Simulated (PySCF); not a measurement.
Level of theory: PBE-D3(BJ)/def2-TZVP // B3LYP-D3(BJ)/def2-SVP in PySCF. Gas-phase values, no solvent. One relaxed conformer stands for a flexible species; it need not be the lowest. Excitations are Tamm–Dancoff values on a coarser integration grid. The basis has no diffuse functions, so Rydberg states are missing or too high.

Reference species: [B(Cl)3(pyridine)] (neutral, multiplicity 1).

The S1–T1 gap (TDA) is 0.02 eV and the LUMO is -3.51 eV.

Changed species: [B(Cl)3(H2O)] (adduct with H2O; the reference has adduct with pyridine).

**Question.** Predict the effect on the S1–T1 gap (TDA) and LUMO.

**Answer.** the S1–T1 gap (TDA) stays essentially unchanged; the LUMO rises by 2.14 eV, to -1.37 eV.
